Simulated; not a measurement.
Consider the ligand exchange at a B–N bond: `BN[SiH]1CN1` + `[BH2][AlH][OH]` → `B[O][AlH][BH2]` + `N[SiH]1CN1`.

Calculated with an electronic-structure code (gas phase, PBE0-D4/def2-TZVP geometries, no zero-point term in ΔE). CBS: MP2 limit from def2 TZ/QZ plus the TZ coupled-cluster correction, frozen cores. DFT in def2-TZVPP. B3LYP here is the variant with VWN-RPA as its local correlation; programs differ in this. One conformer a species, not always the lowest.

`BN[SiH]1CN1`:

Z-matrix (Å, degrees):
```
Si
N 1 1.727
N 1 1.698 2 116.8
C 1 1.824 2 125.6 3 -59.0
H 1 1.475 2 108.8 3 145.9
B 2 1.400 1 126.0 3 -154.6
H 2 1.011 1 116.0 3 25.8
H 3 1.007 1 132.1 2 134.4
H 4 1.088 1 124.8 2 -2.7
H 4 1.091 1 118.0 2 -156.1
H 6 1.197 2 119.8 1 -179.3
H 6 1.198 2 118.8 1 0.7
```

`[BH2][AlH][OH]`:

Z-matrix (Å, degrees):
```
B
Al 1 2.121
H 1 1.199 2 122.7
H 1 1.199 2 122.7 3 -178.8
O 2 1.703 1 116.4 3 -90.7
H 2 1.595 1 125.1 3 89.3
H 5 0.956 2 123.0 1 179.9
```

`B[O][AlH][BH2]`:

Cartesian coordinates in Å:
```
B 1.204 1.876 0.227
O 0.217 1.002 0.037
Al -1.027 -0.121 -0.204
B -0.511 -2.175 -0.087
H 1.441 2.274 1.340
H 1.852 2.257 -0.714
H -2.460 0.490 -0.493
H -0.551 -2.794 0.938
H -0.164 -2.809 -1.044
```

`N[SiH]1CN1`:

```xyz
10

N    -0.526    0.724   -1.632
Si    0.310    0.429   -0.188
C    -0.257   -0.435    1.321
N     0.551   -1.178    0.286
H    -1.262    0.127   -1.969
H    -0.507    1.623   -2.081
H     1.348    1.475   -0.053
H     0.245   -0.212    2.264
H    -1.256   -0.840    1.474
H     1.352   -1.713    0.578
```

CCSD(T)/CBS gives -0.8 kcal/mol.

(1) Another level gave -1.1 kcal/mol. Which?
A. PBE-D4/def2-TZVPP
B. HF/def2-TZVPP
C. ωB97M-V/def2-TZVPP
D. B3LYP/def2-TZVPP

Largest T1 diagnostic among the species: 0.014.

Results:

(1) C. ωB97M-V -1.1, PBE-D4 0.0, HF/def2-TZVPP -4.7, B3LYP -2.4 kcal/mol.

In def2-TZVPP, CCSD(T) changes the Hartree–Fock value by +4.2 kcal/mol (the triples alone add +0.6 kcal/mol) and MP2 changes it by +4.3 kcal/mol.

CCSD(T)/CBS has its own doubt, a few kJ/mol and more with outer-core shells, so smaller differences from it don't rank the levels.

Wall-clock times of runs on species here (7 to 12 atoms): PBE-D4/def2-TZVPP single point (4 runs), 1.6 to 2.8 s each on 2 to 4 threads; PBE0-D4/def2-TZVPP single point (4 runs), 1.8 to 3.2 s each on 2 to 4 threads; B97M-V/def2-TZVPP single point (3 runs), 4.8 to 8 s each on 2 threads; PBE0-D4/def2-TZVP relaxation (4 runs), 9 to 34 s each on 2 to 4 threads; CCSD(T)/def2-TZVPP single point (4 runs), 18 s to 2.8 min each on 2 to 4 threads; PBE0-D4/def2-TZVP vibrational analysis (3 runs), 46 to 81 s each on 2 threads. They ran on various Arm Neoverse and Intel Xeon processors. The hosts were shared, so the times are rough. The program was a development build.
